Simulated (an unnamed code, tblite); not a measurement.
Removing and adding an electron: W(C5H4Me)2H2 (C12H16W). The state is a singlet with charge 0. Geometry: PBE-D4/def2-SVP. The unnamed code, gas phase; energy differences of separate SCF runs; the oxidised species was run as a doublet alone; the reduced species was run as a doublet alone.

```xyz
29

W    -0.3134    0.1046    0.2924
C     1.4621   -1.1101    1.3244
C     2.3361   -2.1761    0.7340
C     1.7273    0.3049    1.3134
C     0.6942    0.9527    2.0970
C    -0.2274   -0.0624    2.5642
C     0.2670   -1.3226    2.0784
H     1.7438   -3.0589    0.4253
H     3.0852   -2.5108    1.4839
H     2.8837   -1.8036   -0.1527
H     2.6067    0.7803    0.8646
H     0.6542    2.0187    2.3459
H    -1.0851    0.0796    3.2302
H    -0.1997   -2.2993    2.2501
C    -0.9725    0.6796   -1.9282
C    -0.6177    0.0014   -3.2176
C    -2.1471    0.4455   -1.1492
C    -2.1833    1.3634   -0.0421
C    -0.9954    2.1860   -0.1472
C    -0.2374    1.7477   -1.3022
H     0.4788   -0.0410   -3.3623
H    -1.0552    0.5594   -4.0732
H    -1.0083   -1.0337   -3.2498
H    -2.8980   -0.3233   -1.3639
H    -2.9996    1.4692    0.6801
H    -0.7439    3.0353    0.4977
H     0.6819    2.1976   -1.6938
H     0.4339   -0.9397   -0.8416
H    -1.3709   -1.2446    0.3423
```

In the def2 sets W takes a core potential; there is no spin–orbit coupling. The xTB rows come from tblite. LC-ωPBE has ω = 0.4 bohr⁻¹. Single mean-field runs in def2-TZVP are fitted with def2-universal-jkfit.

```
                 level  −HOMO (eV)  vertical IE (eV)  −LUMO (eV)  vertical EA (eV)  HOMO–LUMO gap (eV)  IE − EA (eV)                       remarks
              GFN1-xTB        9.67             12.18        5.93              3.61                3.73          8.57                             –
              GFN2-xTB        7.63             10.19        5.21              2.81                2.43          7.38                             –
      PBE-D4/def2-TZVP        3.77              6.16        0.60             -1.11                3.16          7.27  HOMO above zero (-1 doublet)
   revPBE-D4/def2-TZVP        3.68              6.18        0.52             -1.09                3.17          7.26  HOMO above zero (-1 doublet)
   r2SCAN-D4/def2-TZVP        3.88              6.03        0.28             -1.37                3.60          7.40  HOMO above zero (-1 doublet)
     PBE0-D4/def2-TZVP        4.68              6.05       -0.25             -1.38                4.93          7.43  HOMO above zero (-1 doublet)
CAM-B3LYP-D4/def2-TZVP        5.89              6.08       -1.14             -1.52                7.03          7.59  HOMO above zero (-1 doublet)
     LC-ωPBE/def2-TZVP        7.12              6.00       -2.25             -1.81                9.37          7.81  HOMO above zero (-1 doublet)
```

   A HOMO above zero means that the electron is unbound at that level or that self-interaction error raises the level; the energy of removing that electron tells which. Raw xTB energy differences between charge states are shifted by several eV; the methods need an empirical correction for them. Sets without diffuse functions give affinities that are too small. A negative affinity means that the extra electron isn't bound; its size then hangs on the basis.

Wall times with 29 atoms in the input: revPBE-D4/def2-TZVP single point in the unnamed code (3 runs), 3.1 to 6 s each on one NVIDIA H100 GPU, with 2 threads; PBE-D4/def2-TZVP single point in the unnamed code (3 runs), 4.1 to 6.5 s each on one NVIDIA H100 GPU, with 2 threads; LC-wPBE/def2-TZVP single point in the unnamed code (3 runs), 4.6 to 7.5 s each on one NVIDIA H100 GPU, with 2 threads; CAM-B3LYP-D4/def2-TZVP single point in the unnamed code (3 runs), 3.8 to 7.5 s each on one NVIDIA H100 GPU, with 2 threads; PBE0-D4/def2-TZVP single point in the unnamed code (3 runs), 6 to 8 s each on one NVIDIA H100 GPU, with 2 threads; r2SCAN-D4/def2-TZVP single point in the unnamed code (3 runs), 6 to 9 s each on one NVIDIA H100 GPU, with 2 threads. They ran on 2 threads of AMD EPYC 7R13, plus one NVIDIA H100 GPU. Each time covers all that its run computed. The hosts and some GPUs were shared with other jobs. The unnamed code was a development build.
